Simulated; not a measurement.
Total energies of TaS(NMe2)3 (C6H18N3STa) from the program at PBE0-D4/def2-TZVP, gas phase (1 Eh = 27.2114 eV = 2625.5 kJ/mol). The reference geometry is relaxed at PBE-D4/def2-SVP.

Cartesian coordinates in Å:
```
Ta -0.213 -0.624 -0.609
S -0.739 -2.149 -2.117
N -1.291 -0.860 1.063
C -1.530 0.249 1.970
C -1.974 -2.080 1.471
H -2.617 0.497 2.043
H -1.006 1.168 1.633
H -1.173 0.020 3.003
H -1.780 -2.894 0.748
H -1.631 -2.416 2.479
H -3.078 -1.926 1.531
N -0.560 1.222 -1.306
C 0.151 2.375 -0.781
C -1.456 1.562 -2.402
H 0.773 2.871 -1.565
H 0.834 2.088 0.046
H -0.553 3.145 -0.382
H -1.963 0.656 -2.784
H -2.237 2.289 -2.073
H -0.902 2.032 -3.249
N 1.726 -0.736 -0.114
C 2.772 -1.342 -0.925
C 2.212 -0.257 1.167
H 3.581 -0.607 -1.154
H 2.358 -1.713 -1.882
H 3.247 -2.204 -0.397
H 1.395 0.195 1.768
H 2.652 -1.082 1.777
H 3.005 0.520 1.042
```

```csv
state,geometry,energy (Eh)
charge 0 singlet,reference,-858.62943
charge 1 doublet,reference,-858.35346
charge 1 doublet,relaxed at PBE-D4/def2-SVP,-858.35945
free Ta atom (quartet),–,-56.82257
free S atom (triplet),–,-397.97371
free N atom (quartet),–,-54.54382
free C atom (triplet),–,-37.80537
free H atom (doublet),–,-0.50104
```

In the def2 sets Ta takes a core potential; there is no spin–orbit coupling. Single mean-field runs in def2-TZVP are fitted with def2-universal-jkfit.

(1) Work out the vertical ionisation energy to the doublet.

(2) How much does the charge 1 doublet relax, and what is the adiabatic ionisation energy?

(3) What is the binding energy per atom against free atoms?

(1) E(charge 1 doublet) − E(charge 0 singlet) = -858.35346 − (-858.62943) = 0.27597 Eh = 7.51 eV. For comparison, −ε of the highest occupied level is 6.15 eV at this level, 1.36 eV less.

(2) Relaxation: -858.35346 − (-858.35945) = 0.00599 Eh = 0.16 eV. Adiabatic ionisation energy: 0.26998 Eh = 7.35 eV, without zero-point energy. 

(3) Atoms: 1 × (-56.82257) + 1 × (-397.97371) + 3 × (-54.54382) + 6 × (-37.80537) + 18 × (-0.50104) = -854.27868 Eh. Binding: -854.27868 − (-858.62943) = 4.35075 Eh = 118.39 eV, or 4.08 eV for each of 29 atoms (no zero-point energy, no counterpoise term).

Timing: 3 timed runs behind this (PBE0-D4/def2-TZVP single point; inputs of 29 atoms) took 6.5 to 11 s of wall time each, on one NVIDIA H100 GPU, with 2 threads of AMD EPYC 7R13. Launch command: `dft run in.yaml --threads 2 --pin off --events-out ev --progress --plain --max-ram 32768MiB --backend cuda --devices 0, --max-vram 18GiB`. The hosts and some GPUs were shared with other jobs. The program was a development build.
